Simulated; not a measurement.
Reactions of CH6ClInSi, SMILES `[SiH3][CH](Cl)[InH2]`.

Gas-phase electronic energies from the program, PBE0-D4/def2-TZVP geometries. CBS: MP2 limit from def2 TZ/QZ plus the TZ coupled-cluster correction, frozen cores. This one scheme is used for every species, atoms too. For atomizations the MP2-based limit and the directly extrapolated one differ by several kJ/mol either way, and by 10 to 25 for some Ge, Se and Sn compounds, so smaller differences from it don't rank the levels. Double bonds are as drawn, so ΔE can hold a change between cis and trans. Functionals use def2-TZVPP. B3LYP here is the variant with VWN-RPA as its local correlation; programs differ in this. Open shells (•) are unrestricted, without spin–orbit coupling. Spin–orbit coupling would lower the free atoms: a little for C, Cl, Si; strongly for In. Elements past krypton have def2 core potentials. For Ge, In outer-core shells are correlated without core-valence functions, so the limit isn't a true one: a few kJ/mol of doubt a bond, and 10 to 20 or more in all where bonds break to atoms. Scalar relativity is left out up to krypton. Each species was taken in one conformer, which may not be the lowest. Close contacts that the SMILES don't draw, and that count in the energies: In···Cl 2.92 Å in `[SiH3][CH](Cl)[InH2]`; In···O 2.42 Å in `O[Si](O)(O)[O][InH2]`.

| reaction | PBE-D4 (eV) | B3LYP-D4 (eV) | ωB97X-V (eV) | CCSD(T)/CBS(def2) (eV) |
| --- | --- | --- | --- | --- |
| `[SiH3][CH](Cl)[InH2]` + `FC1BO1` → `[InH2][CH]1BO1` + `FC([SiH3])Cl` | 0.39 | 0.39 | 0.42 | 0.48 |
| `[SiH3][CH](Cl)[InH2]` + H₂ → `[SiH3][CH2][InH2]` + HCl | -0.89 | -0.94 | -0.98 | -0.94 |
| `[SiH3][CH](Cl)[InH2]` + `C/N=[CH]\[GeH3]` → `[GeH3]/[CH]=[N]/[InH2]` + `CC([SiH3])Cl` | -0.26 | -0.33 | -0.32 | -0.28 |
| `[SiH3][CH](Cl)[InH2]` + `O[SiH2]O[Si](O)(O)O` → `O[Si](O)(O)[O][InH2]` + `O[SiH2]C([SiH3])Cl` | 0.30 | 0.41 | 0.32 | 0.34 |
| `[SiH3][CH](Cl)[InH2]` + `O=COC(F)Cl` → `O=COC(F)[SiH3]` + `Cl[CH](Cl)[InH2]` | 0.38 | 0.36 | 0.39 | 0.42 |
| `[SiH3][CH](Cl)[InH2]` + NH₃ → `N[CH]([SiH3])[InH2]` + HCl | 0.36 | 0.38 | 0.40 | 0.45 |
| `[SiH3][CH](Cl)[InH2]` + CH₄ → `CC([SiH3])Cl` + `[InH3]` | 0.39 | 0.37 | 0.31 | 0.48 |
| `[SiH3][CH](Cl)[InH2]` + `CBCl` → `C[BH][InH2]` + `[SiH3]C(Cl)Cl` | 1.81 | 1.86 | 1.87 | 1.96 |
| `[SiH3][CH](Cl)[InH2]` + `[NH2][AlH2]` → `[NH2][AlH][CH]([SiH3])Cl` + `[InH3]` | -0.19 | -0.21 | -0.21 | -0.08 |
| `[SiH3][CH](Cl)[InH2]` → C• + Cl• + 6 H• + In• + Si• | 28.70 | 28.50 | 29.02 | 28.90 |

Largest T1 diagnostic: 0.016, for `[InH2][CH]1BO1`.

Wall times of runs on species here (2 to 13 atoms): PBE-D4/def2-TZVPP single point (25 runs), 0.1 to 5 s each on 2 to 4 threads, plus one NVIDIA H100 GPU for one of the runs; B3LYP-D4/def2-TZVPP single point (25 runs), 0.1 to 8 s each on 2 to 4 threads, plus one NVIDIA H100 GPU for one of the runs; PBE0-D4/def2-TZVP relaxation (25 runs), 0.15 to 96 s each on 2 to 4 threads, plus one NVIDIA H100 GPU for one of the runs; PBE0-D4/def2-TZVP vibrational analysis (20 runs), 0.15 s to 3.8 min each on 2 to 4 threads. They ran on various AMD EPYC, Arm Neoverse and Intel Xeon processors (where recorded). Some hosts and some GPUs were shared, and the program was a development build.
